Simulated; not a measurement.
**Which method gave which barrier?**

Saddle point of CH6Cl2Si, closed shell (CH₅ClSi ([CH3][SiH2][Cl]) + HCl → SiH₂Cl₂ ([Cl][SiH2][Cl]) + CH₄; bonds formed: Si1–Cl7, C2–H6; bonds broken: Si1–C2, H6–Cl7), PBE0-D4/def2-TZVP structure:

```
10
angstrom
Si -0.9295 -0.3518 -0.2159
C 1.1404 0.0222 -0.0472
H -0.5463 -1.2717 -1.3225
H -1.5245 -1.2089 0.8196
Cl -2.0389 0.9945 -1.2696
H 0.3025 0.5834 0.7274
Cl -0.8913 1.2885 1.7299
H 1.8253 0.6195 0.5703
H 1.2570 0.3505 -1.0788
H 1.4052 -1.0262 0.0868
```

Computed with an electronic-structure code (basis: def2-TZVPP, with def2-QZVPP for the basis limit); correlated methods freeze the cores. Extrapolation: Hartree–Fock as exp(−7.88 √X), correlation as X^−2.97. Four methods, as single points on the PBE0-D4 structures, gave these electronic barriers from the start structure: 165.6, 176.1, 216.4, 266.4 kJ/mol.

The methods were, in alphabetical order, BHLYP-D4, HF, PBE-D4, r2SCAN-D4. Which gave which? (A judgement: the text doesn't fix the answer.)

By the calculation: PBE-D4 165.6; r2SCAN-D4 176.1; BHLYP-D4 216.4; HF 266.4 kJ/mol. For comparison, CCSD(T) at an estimated basis limit (MP2 extrapolated from triple and quadruple zeta, plus CCSD(T) − MP2 in triple zeta) gives 200.6 kJ/mol.

T1 diagnostic: at most 0.011.

Labels in which every atom is bracketed show which atoms are joined, not bond orders.

For scale, one of the runs: CCSD(T)/def2-TZVPP, 241 basis functions, launched by `dft run in.yaml --threads 4 --pin off --events-out ev --progress --plain --max-ram 9574MiB`. Hardware: 4 CPU threads of an Arm Neoverse V2, shared host. Wall time 81 s; peak host memory 4.2 GiB.
